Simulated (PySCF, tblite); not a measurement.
Isomers of C7H5FOS, one GFN2-xTB conformer each. Single-point energies are computed at PBE0/pcSseg-1 (PySCF, gas phase, no added dispersion term), electronic only.

```json
{"SMILES": "C=Cc1ccc(C(=O)F)s1", "GFN2-xTB relative energy (kJ/mol)": "0.0"}
{"SMILES": "C=Cc1sccc(=O)c1F", "GFN2-xTB relative energy (kJ/mol)": "91.9"}
```

Conformers: `[CH2:1]=[CH:2][c:3]1[cH:4][cH:5][c:6]([C:7](=[O:8])[F:9])[s:10]1` with C1–C2–C3–C4 180°, C5–C6–C7–O8 0°; `[CH2:1]=[CH:2][c:3]1[s:4][cH:5][cH:6][c:7](=[O:8])[c:9]1[F:10]` with C1–C2–C3–S4 0°.

What does PBE0/pcSseg-1 give for the same structures?

| SMILES | PBE0/pcSseg-1 E (Eh) | PBE0/pcSseg-1 (kJ/mol) | GFN2-xTB (kJ/mol) | point group |
| --- | --- | --- | --- | --- |
| C=Cc1ccc(C(=O)F)s1 | -842.30468 | 0.0 | 0.0 | Cs |
| C=Cc1sccc(=O)c1F | -842.26326 | 108.8 | 91.9 | Cs |

Both levels put the same isomer lowest. 

Which frontier levels, dipoles and rotational constants go with these structures?

```
            SMILES  HOMO (eV, PBE0/pcSseg-1)  LUMO (eV)  dipole (D)       A, B, C (MHz)
C=Cc1ccc(C(=O)F)s1                     -7.08      -2.58        4.85  3000, 718.1, 579.4
  C=Cc1sccc(=O)c1F                     -7.07      -2.35        4.92   1769, 1092, 675.1
```

What happens when harmonic zero-point energies from GFN2-xTB frequencies are added?

| SMILES | ZPE (kJ/mol) | electronic (kJ/mol) | with ZPE (kJ/mol) |
| --- | --- | --- | --- |
| C=Cc1ccc(C(=O)F)s1 | 258.2 | 0.0 | 0.0 |
| C=Cc1sccc(=O)c1F | 257.4 | 108.8 | 108.0 |

The zero-point energies span 0.8 kJ/mol. The order is unchanged.

Cost: of two of the runs behind this (PBE0/pcSseg-1 NMR shielding; inputs of 15 atoms), the shorter took 96 s of wall time and the longer 1.7 min, on one thread (processor not recorded).
